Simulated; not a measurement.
The numbers below are computed, except where a source is named.
Species: the platinum ion Pt4+. Configuration: [Xe] 4f14 5d6.

Code: a radial shooting solver on a logarithmic mesh with Libxc functionals. Model: scalar-relativistic Kohn-Sham, PBE, spin-unpolarised, spherical densities, finite nucleus; Fermi nuclear charge, rms radius 5.427 fm.

Energy parts (hartree):
| part | energy |
|---|---|
| total | -18405.7465 |
| kinetic | 20517.4112 |
| electron-nucleus | -45590.7351 |
| Hartree | 7020.0145 |
| exchange-correlation | -352.4372 |

Orbitals (lengths in bohr, moments of r in powers of bohr; r(90%) holds 90 % of the orbital's charge):
| orbital | occ. | eigenvalue (hartree) | <1/r> | r(90%) |
|---|---|---|---|---|
| 1s | 2 | -2882.925 | 93.91 | 0.0313 |
| 2s | 2 | -508.0602 | 22.01 | 0.112 |
| 2p | 6 | -440.7025 | 19.66 | 0.106 |
| 3s | 2 | -120.7922 | 8.161 | 0.274 |
| 3p | 6 | -101.1654 | 7.465 | 0.281 |
| 3d | 10 | -79.84512 | 7.031 | 0.264 |
| 4s | 2 | -27.44055 | 3.491 | 0.595 |
| 4p | 6 | -21.00111 | 3.158 | 0.641 |
| 4d | 10 | -13.16930 | 2.826 | 0.699 |
| 4f | 14 | -4.46597 | 2.392 | 0.831 |
| 5s | 2 | -5.60417 | 1.427 | 1.35 |
| 5p | 6 | -3.89654 | 1.220 | 1.57 |
| 5d | 6 | -1.93780 | 0.9042 | 2.14 |
| 5f | 0 | -0.66569 | 0.3945 | 4.65 |
| 6s | 0 | -1.59447 | 0.5805 | 3.14 |
| 6p | 0 | -1.20673 | 0.4843 | 3.73 |

The highest occupied level is 5d at -52.730 eV. For comparison, the ionisation energy in NIST's Atomic Spectra Database is 56 eV (theoretical). In exact Kohn-Sham theory the highest level is minus the ionisation energy, but local and semilocal functionals leave it too shallow, through self-interaction and a potential that decays too fast; potentials with the right tail come closer. The density falls to 0.001 e/bohr^3 at r = 3.14 bohr. Summed over all electrons, <r^2> = 33.49 bohr^2, which gives a Langevin (diamagnetic) susceptibility term of -26.5 x 10^-6 cm^3/mol. The electron density at the nucleus is 2.116e+06 e/bohr^3 (large components only).

Beside tabulated values, note that spin-unpolarised runs miss the spin-polarisation part of the exchange energy of open shells.

Timing: the calculation behind this took 0.17 s on one thread (processor not recorded).
